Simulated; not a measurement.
Spin states of Si(Me)3Cl, started from a rough parent molecule geometry. Each multiplicity (1, 3) was relaxed separately from this start (or a copy with other small noise):

```xyz
14

C     -0.7442     1.6046    -0.3999
Si     0.1664     0.1247     0.4235
C      1.6248    -0.4196    -0.7048
C     -1.0206    -1.3107     0.6708
Cl     0.8836     0.6928     2.1945
H     -1.1798     1.3434    -1.3278
H     -1.5806     1.9494     0.2337
H     -0.0814     2.4519    -0.5051
H      2.1842    -1.2470    -0.2804
H      1.2942    -0.6957    -1.6757
H      2.3341     0.4199    -0.8044
H     -1.4686    -1.6694    -0.2985
H     -1.8880    -1.0566     1.3368
H     -0.5241    -2.1876     1.1374
```

Charge 0. Energies are electronic, without zero-point terms. Runs at multiplicity 5 are not shown (unconverged, doubtful or too high), so this orders the listed states alone. The multiplicity alone is fixed; the spatial state is the one that the search reached.

Results with PBE0/def2-TZVP (unrestricted):

```csv
state,ΔE (kcal/mol),<S²>,point group,bonding,Hessian
singlet,0.0,0.00,C3v,"same bonds, tetrahedral",minimum
triplet,115.1,2.01,C1,"separated C3H9Si + Cl (closest contact Cl···H 3.6 Å), C[Si](C)C.[Cl]",very flat minimum (lowest mode 3 cm⁻¹; its symmetry is not resolved)
```

- singlet: distances Si2–C1 1.864 Å, Si2–C3 1.864 Å, Si2–C4 1.864 Å, Si2–Cl5 2.081 Å; angles at Si2 107, 107, 107, 112, 112, 112°.
- triplet: distances Si2–C1 1.880 Å, Si2–C3 1.880 Å, Si2–C4 1.880 Å; angles at Si2 111, 111, 111°.

triplet: Which piece holds the spin is not read from the run.
triplet: Distances between the pieces and their soft modes are only loosely converged.
